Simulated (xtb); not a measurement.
xtb input:

```bash
xtb mol.xyz --gfn 1 --sp --chrg 0 --uhf 1
```
mol.xyz:
```
4

C      1.21632433    -0.06610190    -0.33003638
C     -0.01604231    -0.01371774     0.04003491
O     -1.16868300     0.10870740     0.20657606
H      2.14777190    -0.39074138     0.08740038
```

Problem. Which total energy does the run end on?

Solution. -9.33343 Eh (GFN1-xTB).
